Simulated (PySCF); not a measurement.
## Rn (radon, neutral) across methods

[Xe] 4f14 5d10 6s1 6p6 7s1, high-spin 3S determinant (an excited configuration). Calculation: PySCF 2.14, in aug-cc-pwCVDZ-PP with ECP60MDF (6s5p4d1f, 48 functions); a scalar-relativistic core potential.

```tsv
method	E (hartree)	mean ε 6p α (eV)	mean ε 6p β (eV)	mean ε 7s α (eV)	Σ⟨r²⟩ (bohr²)	⟨S²⟩
PBE	-287.8820	-11.442	-10.722	-1.937	86.55	2.000
BP86	-288.0332	-11.561	-10.894	-2.103	86.55	2.000
TPSS	-287.7637	-11.581	-10.807	-1.846	86.77	2.000
HSE06	-287.8468	-12.408	-11.249	-2.104	86.84	2.001
LC-wPBE	-287.8646	-15.549	-14.157	-3.834	86.59	2.000
PBE0	-287.8486	-12.849	-11.662	-2.405	86.76	2.001
LDA	-287.5318	-11.574	-10.954	-2.075	86.39	2.000
UHF	-286.62754	-16.103	-13.234	-3.268	88.38	2.008
```

Task: Estimate the same row for r2SCAN.

Result: E (hartree) = -287.9647; mean ε 6p α (eV) = -11.967; mean ε 6p β (eV) = -11.039; mean ε 7s α (eV) = -2.076; Σ⟨r²⟩ (bohr²) = 86.98; ⟨S²⟩ = 2.003.

Energies and moments cover only the electrons outside the core potential. Spin-orbit coupling, which splits the p, d and f shells strongly at this Z, is absent. The outer electron is Rydberg-like, and this basis confines it to a smaller radius and binds it less than a complete one would.
